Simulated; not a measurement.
Results of a calculation; reference values are marked as such.
Problem. The table gives one normalised radial function P(r) = r R(r) (large component) of Rf2+ in [Rn] 5f14 7s2 (r in bohr). Level of theory: Dirac Kohn-Sham, Slater X-alpha with alpha = 0.808, spin-unpolarised, spherical densities, point nucleus (a radial shooting solver on a logarithmic mesh with Libxc functionals).

r	P
0.00143	0.0336
0.001954	0.0434
0.00267	0.0566
0.003647	0.0743
0.004983	0.0975
0.006807	0.1269
0.0093	0.1611
0.0127	0.1948
0.01736	0.2152
0.02371	0.1995
0.03214	0.1230
0.0439	-0.0297
0.05998	-0.2123
0.08194	-0.2927
0.1119	-0.1235
0.1529	0.2382
0.2089	0.3980
0.2854	0.0188
0.3899	-0.5209
0.5327	-0.4043
0.7278	0.4023
0.9942	1.0237
1.347	0.9638
1.841	0.5237
2.515	0.1684
3.436	0.0293
4.694	0.0023
6.412	0.0001
8.76	0.0000

Which n and l does it have? It may be an empty orbital.

Solution. n = 6, l = 1: the number of nodes gives n - l - 1 = 4, the rise at small r points to l (for j = l - 1/2 the large component starts as r^gamma with gamma = sqrt(l^2 - (Z/c)^2) = 0.65 and the r^(l+1) term takes over further out; the orbital of l - 1 with the same j starts with the same power, but with a larger coefficient, and does not steepen), and the extent must fit the shell. The curve is that of 6p1/2; the two j differ most near the nucleus, where j = l - 1/2 has the larger amplitude, and in heavy atoms j = l - 1/2 is also the more compact. 6p1/2: eigenvalue -70.333 eV, 4 radial nodes at r = 0.0417, 0.125, 0.288, 0.632 bohr, <r> = 1.24 bohr, 90 % of the charge inside 1.78 bohr.

Cost: the calculation behind this took 0.16 s of wall time on one thread (processor not recorded).
